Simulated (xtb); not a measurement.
CH3ClGa, doublet, at a GFN2-xTB geometry (such geometries of metal compounds can be far from the true shape) (the spin is typed, not shown lowest). Base run: xtb with GFN2-xTB.

Here is a job for xtb.
```
$ xtb mol.xyz --gfn 2 --chrg 0 --uhf 1 --json

# file mol.xyz
6

Ga     0.50176795     0.31351713     0.10944034
C     -0.42148577     1.58617638    -1.41951157
H     -1.34994940     1.96354136    -0.99462624
H     -0.63299857     0.93812317    -2.26812967
H      0.23050747     2.40482668    -1.71042882
Cl    -0.66314421    -1.44368120     0.59397669
```

Each row names what was changed in the base input (with any setting that the change needs).

```csv
change,ΔE vs base (kcal/mol),SCF cycles,outcome
base,0.000,13,converged
charge = 0; multiplicity = 4,163.0,14,converged
charge = -1; multiplicity = 1,-139.4,11,converged
charge = 0; multiplicity = 6,-,-,not converged
charge = 2; multiplicity = 2,759.9,25,converged
charge = 1; multiplicity = 3,333.0,14,converged
charge = 1; multiplicity = 1,283.6,14,converged
```

All states are at the same geometry, so the differences are vertical. In GFN-xTB differences between charges lack an empirical shift and aren't ionisation energies, and spin states lack spin polarisation.
